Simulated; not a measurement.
Trial structure: Ge(CH3)3(OH), start shape: square planar, trans C/C, C/O.

```xyz
15

Ge     0.0000    -0.3138    -0.0586
C      1.9149    -0.3138    -0.0586
H      2.2787    -0.3138     0.9689
H      2.2787    -1.2036    -0.5723
H      2.2787     0.5760    -0.5723
C      0.0000     1.6011    -0.0586
H      0.0000     1.9649    -1.0861
H     -0.8898     1.9649     0.4551
H      0.8898     1.9649     0.4551
C     -1.9149    -0.3138    -0.0586
H     -2.2787    -0.3138    -1.0861
H     -2.2787    -1.2036     0.4551
H     -2.2787     0.5760     0.4551
O      0.0000    -2.1310    -0.0586
H      0.0000    -2.5409     0.8205
```
Charge 0, spin multiplicity 1.

Calculation: PBE0/def2-TZVP, restricted.

After 26 energy evaluations the energy has fallen by 88.8 kcal/mol and the intended bonds are there, in a shape that is tetrahedral. The end point (Cs): minimum.

Final geometry:
```xyz
15

Ge     0.0467    -0.1618     0.1934
C      1.6552    -0.6307    -0.7917
H      2.5373    -0.4308    -0.1817
H      1.6424    -1.6920    -1.0440
H      1.7297    -0.0525    -1.7147
C      0.0377     1.7086     0.7606
H      0.0321     2.3746    -0.1051
H     -0.8473     1.9259     1.3622
H      0.9244     1.9239     1.3591
C     -1.5854    -0.6010    -0.7885
H     -1.6488    -0.0195    -1.7110
H     -1.5957    -1.6616    -1.0449
H     -2.4698    -0.3812    -0.1870
O      0.1439    -1.2080     1.6509
H     -0.6022    -1.0943     2.2424
```

Bonds are judged by distance (1.2 times the sum of covalent radii, 1.32 for bridging hydrogen, 1.5 where pieces are held stiffly; atoms across a flat four-ring of two O, N, S or halogen bridges, and doubly bridged s-block atoms, are not joined).
